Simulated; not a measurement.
Consider the redistribution: `[F][Ge]([F])([SH])[Cl]` + `C#C[SiH](F)OC` → `C#[C][Ge]([F])([F])[Cl]` + `CO[SiH](F)S`.

Isolated molecules relaxed with PBE0-D4/def2-TZVP; ΔE leaves out vibrations. CBS: MP2 limit from def2 TZ/QZ plus the TZ coupled-cluster correction, frozen cores. DFT in def2-TZVPP. B3LYP here is the variant with VWN-RPA as its local correlation; programs differ in this. For Ge outer-core shells are correlated without core-valence functions, which leaves a few kJ/mol of doubt a bond. Scalar relativity is left out up to krypton. One conformer a species, not always the lowest.

`[F][Ge]([F])([SH])[Cl]`:

Z-matrix (Å, degrees):
```
Ge
F 1 1.714
S 1 2.174 2 112.8
F 1 1.711 2 105.3 3 116.9
Cl 1 2.112 2 106.2 3 -127.3
H 3 1.345 1 91.8 2 -73.7
```

`C#C[SiH](F)OC`:

```xyz
11

C    -2.447   -0.929    0.034
C    -1.274   -0.935   -0.246
Si    0.486   -0.918   -0.715
F     1.223   -1.946    0.252
O     1.103    0.568   -0.560
C     0.948    1.431    0.549
H    -3.484   -0.929    0.283
H     0.706   -1.346   -2.104
H    -0.089    1.446    0.899
H     1.598    1.122    1.372
H     1.230    2.437    0.236
```

`C#[C][Ge]([F])([F])[Cl]`:

Cartesian coordinates in Å:
```
C 1.231 1.639 0.242
C 0.499 0.692 0.126
Ge -0.623 -0.785 -0.076
F -2.255 -0.284 -0.155
F -0.523 -1.800 1.296
Cl -0.206 -1.942 -1.782
H 1.877 2.480 0.349
```

`CO[SiH](F)S`:

```xyz
10

C    -1.464   -0.223    0.706
O    -0.390   -0.500   -0.174
Si    1.074    0.195   -0.081
F     0.863    1.777   -0.016
S     2.198   -0.385   -1.768
H    -2.316   -0.826    0.393
H    -1.208   -0.488    1.738
H    -1.743    0.833    0.669
H     1.827   -0.171    1.136
H     1.159   -0.213   -2.604
```

(1) Is it downhill or uphill in electronic energy at CCSD(T)/CBS, and by how much? (Best estimate.)

(2) What do these levels give: BLYP-D4, B97M-V, B3LYP-D4, r2SCAN0-D4, ωB97X-V, ωB97M-V, B2PLYP, revPBE, PBE0, B3LYP, CAM-B3LYP, HF/def2-TZVPP? (An estimate is asked.)

Largest T1 diagnostic among the species: 0.012.

Answers

(1) The program gave: Uphill: ΔE = +3.5 kcal/mol.

(2) The calculation gave: BLYP-D4 5.7, B97M-V 4.2, B3LYP-D4 5.1, r2SCAN0-D4 4.0, ωB97X-V 3.4, ωB97M-V 3.8, B2PLYP 4.0, revPBE 4.5, PBE0 3.9, B3LYP 4.8, CAM-B3LYP 4.0, HF/def2-TZVPP 3.4 kcal/mol.

From BLYP to BHLYP (50 % exact exchange), in def2-TZVPP and without D4, ΔE moves by −1.2 kcal/mol. Leaving LDA and LC-ωPBE aside and taking each functional with its dispersion term where it has one, the values, not all of them listed here, spread over 2.6 kcal/mol, from PBE-QIDH to BLYP-D4.

Wall-clock times of runs on species here (6 to 11 atoms): BLYP-D4/def2-TZVPP single point (4 runs), 0.9 to 2.5 s each; PBE0-D4/def2-TZVPP single point (4 runs), 1.7 to 3.5 s each; r2SCAN0-D4/def2-TZVPP single point (4 runs), 2.4 to 6 s each; wB97X-V/def2-TZVPP single point (4 runs), 3.4 to 9 s each; PBE0-D4/def2-TZVP relaxation (4 runs), 21 to 60 s each; CCSD(T)/def2-TZVPP single point (4 runs), 28 s to 4.5 min each. They ran on 4 threads of Arm Neoverse V1 or Intel Xeon at 2.8 GHz (where recorded). Some hosts were shared, so the times are rough. The program was a development build.
